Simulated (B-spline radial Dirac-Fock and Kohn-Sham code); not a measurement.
# 2p1/2 emission of Ds⁵⁺

System: Ds⁵⁺, configuration [Rn] 5f14 6d5 (predicted ground configuration).

Model: one-electron (LDA, Dirac) transition rates at Dirac-Fock energies. Program: a B-spline atomic structure program.

```csv
line,multipole,energy (eV),rate (s⁻¹),share (%)
L2-L3,M1,9655.4,7.21e+12,0.0459
L2-M1,E1,25848.1,3.50e+14,2.23
L2-M3,E2,28693.0,2.43e+13,0.155
L2-M4,E1,29461.2,1.14e+16,72.3
L2-M5,M2,29866.9,3.90e+12,0.0248
L2-N1,E1,32911.8,1.02e+14,0.649
L2-N3,E2,33820.9,8.37e+12,0.0533
L2-N4,E1,34195.6,2.97e+15,18.9
L2-N6,E2,34798.9,2.74e+13,0.174
L2-O1,E1,35016.4,3.05e+13,0.194
L2-O4,E1,35467.7,7.42e+14,4.72
L2-P1,E1,35618.9,7.34e+12,0.0468
L2-O6,E2,35683.0,6.02e+12,0.0384
L2-P4,E1,35744.3,5.43e+13,0.346
```

The listed lines hold 100.0 % of the radiative rate. The radiative width is 10.3 eV in the length form and 10.6 eV in the velocity form; the two differ because the transition energies are not eigenvalue differences of the potential that gave the orbitals.

Values without a named source are computed, but for edge energies of neutral atoms, which are taken from tables.
